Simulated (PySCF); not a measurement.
Below is a simulated gas-phase C 1s photoelectron spectrum of `C=C([CH2][GeH3])CC(F)(F)F`.

Every computed line was given a Gaussian of 0.8 eV full width at half maximum and an area set by the number of equivalent atoms; the highest printed point is 100. Computed with delta-SCF UKS SCAN, pcX-2 on the ionised atom, pcseg-1 elsewhere, spin-free X2C in PySCF.

binding energy (eV), intensity and a bar:
```
    289.0          1 
    289.2          3 #
    289.4         12 ####
    289.6         30 #########
    289.8         54 ################
    290.0         74 ######################
    290.2         86 ##########################
    290.4         93 ############################
    290.6         99 ##############################
    290.8        100 ##############################
    291.0         95 #############################
    291.2         87 ##########################
    291.4         81 ########################
    291.6         73 ######################
    291.8         58 #################
    292.0         36 ###########
    292.2         16 #####
    292.4          5 ##
    292.6          1 
    292.8          0 
    293.0          0 
    293.2          0 
    293.4          0 
    293.6          0 
    293.8          0 
    294.0          0 
    294.2          0 
    294.4          0 
    294.6          0 
    294.8          0 
    295.0          0 
    295.2          0 
    295.4          0 
    295.6          0 
    295.8          0 
    296.0          0 
    296.2          0 
    296.4          0 
    296.6          0 
    296.8          0 
    297.0          0 
    297.2          2 #
    297.4          8 ##
    297.6         22 #######
    297.8         43 #############
    298.0         58 #################
    298.2         55 #################
    298.4         37 ###########
    298.6         18 #####
    298.8          6 ##
    299.0          1 
    299.2          0
```

How many maxima does the curve show, and how many computed lines lie under it?

The curve has 2 maxima (at 290.7 and 298.1 eV). Under it lie 5 lines from 5 inequivalent carbon sites. At this width some lines have no maximum of their own.

Decompose the envelope and assign each component. Numbering: `[CH2:1]=[C:2]([CH2:3][GeH3:4])[CH2:5][C:6]([F:7])([F:8])[F:9]`.

```json
{"position (eV)": "290.01", "relative area": "1", "line": "C 1s", "atoms": "C1", "environment": "terminal =CH2 carbon"}
{"position (eV)": "290.57", "relative area": "1", "line": "C 1s", "atoms": "C3", "environment": "sp3 carbon bound to germanium"}
{"position (eV)": "291.03", "relative area": "1", "line": "C 1s", "atoms": "C2", "environment": "fully substituted alkene carbon"}
{"position (eV)": "291.65", "relative area": "1", "line": "C 1s", "atoms": "C5", "environment": "allylic carbon"}
{"position (eV)": "298.07", "relative area": "1", "line": "C 1s", "atoms": "C6", "environment": "CF3 carbon"}
```

Lowest listed C 1s: C1, bonded to C (double bond) and 2 H. Highest, 8.06 eV above it: C6, bonded to 3 F and C.

Shake-up satellites, vibrational structure and lifetime widths aren't simulated. Spin contamination (⟨S²⟩ against 0.75 for a pure doublet) is marked for C 1s of C2 (0.86), which makes this value less certain. Geometry: PBE0-D3(BJ)/def2-SVP, one conformer, isolated molecule.

Shape of the structure used: `[CH2:1]=[C:2]([CH2:3][GeH3:4])[CH2:5][C:6]([F:7])([F:8])[F:9]`: C1–C2–C3–Ge4 99°, C1–C2–C5–C6 98°, C2–C5–C6–F7 179°.

Cost: the PySCF run behind this (18 atoms in its input) took 2.4 min of wall time on one thread of Arm Neoverse V1, with a peak memory of 0.68 GiB. The host was shared, so the time is rough.
